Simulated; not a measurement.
All-electron atom: Md81+ in [Ar] 3d2 (the NIST ground configuration). Method: Dirac Kohn-Sham, PBE, spin-unpolarised, spherical densities, finite nucleus; open shells fill j = l - 1/2 first; Fermi nuclear charge, rms radius 5.89 fm (estimated from 0.836 A^(1/3) + 0.57 fm); computed with a radial shooting solver on a logarithmic mesh with Libxc functionals.

Unscreened Slater integrals over Kohn-Sham orbitals (eV). Large and small components are both included. Empty in this configuration: 3d5/2.

integral          value
F0(3d3/2,3d3/2)  221.97
F2(3d3/2,3d3/2)  113.37
F0(3d3/2,3p3/2)  200.02
F2(3d3/2,3p3/2)  92.382
G1(3d3/2,3p3/2)  91.232
G3(3d3/2,3p3/2)  62.011
F0(3d3/2,3p1/2)  217.24
G1(3d3/2,3p1/2)  119.74
F0(3d3/2,3s1/2)  208.39
G2(3d3/2,3s1/2)  83.156
F0(3d3/2,3d5/2)  216.87
F2(3d3/2,3d5/2)  111.56
G2(3d3/2,3d5/2)  107.07
G4(3d3/2,3d5/2)  69.342
F0(3p3/2,3p3/2)  187.58
F2(3p3/2,3p3/2)  92.117
F0(3p3/2,3p1/2)  200.44
G2(3p3/2,3p1/2)  88.785
F0(3p3/2,3s1/2)  193.72
G1(3p3/2,3s1/2)  122.77
F0(3p3/2,3d5/2)  196.34
F2(3p3/2,3d5/2)  93.108
G1(3p3/2,3d5/2)  95.004
G3(3p3/2,3d5/2)  64.655
F0(3p1/2,3p1/2)  218.00
F0(3p1/2,3s1/2)  208.56
G1(3p1/2,3s1/2)  124.92
F0(3p1/2,3d5/2)  212.43
G3(3p1/2,3d5/2)  76.378
F0(3s1/2,3s1/2)  201.26
F0(3s1/2,3d5/2)  204.30
G2(3s1/2,3d5/2)  85.000
F0(3d5/2,3d5/2)  212.24
F2(3d5/2,3d5/2)  110.31
F4(3d5/2,3d5/2)  71.514

The run behind this took 0.06 s of wall time on one thread (processor not recorded).
